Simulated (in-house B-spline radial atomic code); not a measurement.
Atomic self-consistent-field run: Pu³⁺. Computed with a B-spline radial code for spherical atoms: Dirac-Kohn-Sham PBE0, spherical fractional occupations, exact exchange averaged over the configuration, Fermi nucleus of rms radius 5.8948 fm.

Command:
```bash
python run_scf.py task.json out
```
Settings (nuclear radius in fm, mass in u):
```
Z                94
configuration    [Rn] 5f5
hamiltonian      dirac
method           pbe0
spin_polarised   False
nucleus          fermi
rms_radius       5.8948
atomic_mass      244.0642
speed_of_light   137.035999084
exact_exchange   averaged over the configuration
```

Output (hartree, bohr):
```
 radial grid: 77 intervals, B-splines of order 8, outer radius 51.8919 bohr

 iter        energy (Eh)    residual
    1      -29652.454165    1.75e+00
    2      -29661.112999    4.45e-01
    3      -29665.873153    1.15e-01
    4      -29666.202958    3.68e-02
    5      -29666.231975    1.69e-02
    6      -29666.238549    3.74e-03
    7      -29666.238754    1.66e-03
    8      -29666.238878    1.88e-04
    9      -29666.238880    7.15e-06
   10      -29666.238880    9.33e-07

 total energy                    -29666.23888
 kinetic                           36694.8069
 electron-nucleus                 -76814.6429
 Hartree                           10948.6094
 exact exchange                     -120.6081
 exchange-correlation               -374.4041

 first-order corrections (not in the total)
   Gaunt                            45.5104
   retardation                      -4.7892
   frequency dependence             -1.1073
   self-energy                      37.2601
   Uehling                          -9.6002
   Wichmann-Kroll                    0.5237
   recoil                            0.0375

 orbital      occ     eigenvalue          <r>       <r^2>       <1/r>     <1/r^2>       r_max    small
 1s1/2      2.000     -4487.1251    0.0132289  0.00024655     127.259     44996.4    0.007818  1.34e-01
 2s1/2      2.000      -847.5158    0.0546944  0.00361715     32.3423     7293.57     0.04699  3.17e-02
 2p1/2      2.000      -818.3854    0.0441454  0.00247897     32.3246      2356.1     0.03333  3.19e-02
 2p3/2      4.000      -661.7578    0.0546412  0.00364041      23.361     750.345     0.04251  2.67e-02
 3s1/2      2.000      -216.9516     0.142479   0.0233982     11.7471     1731.15      0.1327  1.09e-02
 3p1/2      2.000      -203.5256     0.133655   0.0209647     11.6602     580.551      0.1227  1.09e-02
 3p3/2      4.000      -167.1423     0.152485   0.0270492     9.29013     187.923      0.1408  9.37e-03
 3d3/2      4.000      -145.7728     0.131364   0.0202544     9.18853     106.544      0.1082  9.25e-03
 3d5/2      6.000      -138.4916     0.136893   0.0218676     8.72044     93.6522       0.113  8.88e-03
 4s1/2      2.000       -57.1163     0.309096    0.107993     5.03586      475.62      0.2951  3.99e-03
 4p1/2      2.000       -50.9802     0.306981    0.107387     4.92828     158.029      0.2908  3.89e-03
 4p3/2      4.000       -41.3608     0.343598     0.13412     4.12126     52.0212      0.3256  3.32e-03
 4d3/2      4.000       -31.5499     0.339513    0.132818      3.9415     28.3153      0.3131  3.10e-03
 4d5/2      6.000       -29.7892     0.350418     0.14125     3.77733     24.9274      0.3231  2.96e-03
 5s1/2      2.000       -13.6725     0.641123    0.459473     2.24255     123.741      0.6103  1.30e-03
 5p1/2      2.000       -11.2228     0.665055    0.496631      2.1324     39.3473      0.6264  1.20e-03
 5p3/2      4.000        -8.8891     0.743166    0.619757     1.83303     13.1618      0.6976  1.00e-03
 4f5/2      6.000       -16.8752     0.337742    0.133294     3.51554     14.9708      0.2736  2.62e-03
 4f7/2      8.000       -16.4093     0.343078    0.137387     3.45391     14.3948       0.278  2.56e-03
 5d3/2      4.000        -5.2555     0.827149    0.776941      1.6119     6.29717      0.7497  8.07e-04
 5d5/2      6.000        -4.9050      0.85483    0.829777     1.54929     5.53487      0.7731  7.61e-04
 6s1/2      2.000        -2.8624      1.40847     2.21348    0.947369     25.3345       1.294  3.18e-04
 6p1/2      2.000        -2.1177      1.55666     2.71529    0.847571     7.14567       1.404  2.60e-04
 6p3/2      4.000        -1.7172      1.77378      3.5227    0.725762     2.32855       1.593  2.00e-04
 5f5/2      2.143        -1.1266      1.27239     1.95447     1.03902     1.89209      0.9713  3.69e-04
 5f7/2      2.857        -1.0855      1.30439     2.05741     1.01331     1.78985        0.99  3.53e-04

 Slater integrals (Eh)
   F0(6p1/2,6p1/2)               0.577705
   F0(6p1/2,6p3/2)               0.537771
   G2(6p1/2,6p3/2)               0.277636
   F0(6p1/2,5f5/2)               0.625771
   G2(6p1/2,5f5/2)               0.221819
   F0(6p1/2,5f7/2)               0.620459
   G4(6p1/2,5f7/2)               0.162993
   F0(6p3/2,6p3/2)               0.507197
   F2(6p3/2,6p3/2)               0.278662
   F0(6p3/2,5f5/2)               0.571278
   F2(6p3/2,5f5/2)               0.253526
   G2(6p3/2,5f5/2)               0.166752
   G4(6p3/2,5f5/2)               0.123427
   F0(6p3/2,5f7/2)               0.567307
   F2(6p3/2,5f7/2)               0.255210
   G2(6p3/2,5f7/2)               0.172470
   G4(6p3/2,5f7/2)               0.126939
   F0(5f5/2,5f5/2)               0.715898
   F2(5f5/2,5f5/2)               0.354614
   F4(5f5/2,5f5/2)               0.230528
   F0(5f5/2,5f7/2)               0.707128
   F2(5f5/2,5f7/2)               0.349882
   F4(5f5/2,5f7/2)               0.227288
   G2(5f5/2,5f7/2)               0.349476
   (list cut)
```

Run time, properties included: 5.7 s on 1 thread of Arm Neoverse N1, with other jobs on the host.

For the Dirac Hamiltonian the kinetic term is c α·p + (β - 1)c².
